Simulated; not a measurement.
The numbers below are computed, except where a source is named.
Bk LXXXV, configuration [Ne] 3s2 3p1. Code: a radial shooting solver on a logarithmic mesh with Libxc functionals. Model: Dirac Kohn-Sham, BLYP, spin-unpolarised, spherical densities, finite nucleus; open shells fill j = l - 1/2 first; Fermi nuclear charge, rms radius 5.82 fm (estimated from 0.836 A^(1/3) + 0.57 fm).

Normalised radial functions P(r) = r R(r) (large component), r in bohr:

r,2s1/2,3s1/2
0.001351,1.6058,0.8409
0.001676,1.7976,0.9396
0.002081,1.9907,1.0380
0.002582,2.1742,1.1300
0.003179,2.3271,1.2042
0.003946,2.4400,1.2544
0.004897,2.4777,1.2614
0.006078,2.4048,1.2057
0.007543,2.1806,1.0649
0.009287,1.7836,0.8288
0.01153,1.1519,0.4644
0.01431,0.2867,-0.0212
0.01775,-0.7820,-0.5992
0.02186,-1.9210,-1.1768
0.02713,-3.0676,-1.6795
0.03367,-3.9714,-1.9180
0.04179,-4.4190,-1.7173
0.05145,-4.2916,-1.0078
0.06386,-3.6038,0.2095
0.07925,-2.5635,1.6277
0.09836,-1.5003,2.7669
0.1211,-0.7180,3.1766
0.1503,-0.2526,2.7607
0.1865,-0.0627,1.8078
0.2315,-0.0101,0.8658
0.285,-0.0011,0.3021
0.3538,-0.0001,0.0666
0.4391,0.0000,0.0087

2s1/2: eigenvalue -33293 eV, 1 radial node at r = 0.0152 bohr, <r> = 0.0515 bohr, 90 % of the charge inside 0.0817 bohr. 3s1/2: eigenvalue -13496.7 eV, 2 radial nodes at r = 0.0142, 0.0618 bohr, <r> = 0.127 bohr, 90 % of the charge inside 0.186 bohr.

The calculation behind this took 0.05 s of wall time on one thread (processor not recorded).
